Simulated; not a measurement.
Final energies of [B3H5N3]+ in kcal/mol relative to the state "singlet", each level at its own relaxed geometry (unnamed code in def2-TZVP; open shells unrestricted; singlets unrestricted at PBE, unrestricted at r2SCAN, unrestricted at B3LYP (VWN5), unrestricted at PBE0). An optimiser finds the nearest stationary point, so a lower structure may exist.

The multiplicity alone is fixed; the levels may sit in different spatial states of the open shells.

The structure taken as zero, at PBE0/def2-TZVP:

```xyz
11

B     -0.4362     1.2721    -0.1052
N     -1.5280     0.5338     0.1007
B     -1.0435    -0.8655     0.2159
N      0.3608    -1.0520     0.0870
B      1.3640    -0.0693    -0.1386
N      0.8879     1.3329    -0.2551
H     -2.5059     0.7693     0.1777
H     -1.8317    -1.7283     0.4039
H      0.6879    -2.0061     0.1659
H      2.5231    -0.2881    -0.2372
H      1.5215     2.1013    -0.4151
```
Charge +1, spin multiplicity 1.

```json
[
 {"state": "triplet", "ends at PBE0 as": "bonds of the start (Cs)", "PBE": "71.2", "r2SCAN": "70.2", "B3LYP (VWN5)": "73.9", "PBE0": "74.7"},
 {"state": "singlet", "ends at PBE0 as": "bonds of the start (C2v)", "PBE": "0.0", "r2SCAN": "0.0", "B3LYP (VWN5)": "0.0", "PBE0": "0.0"}
]
```
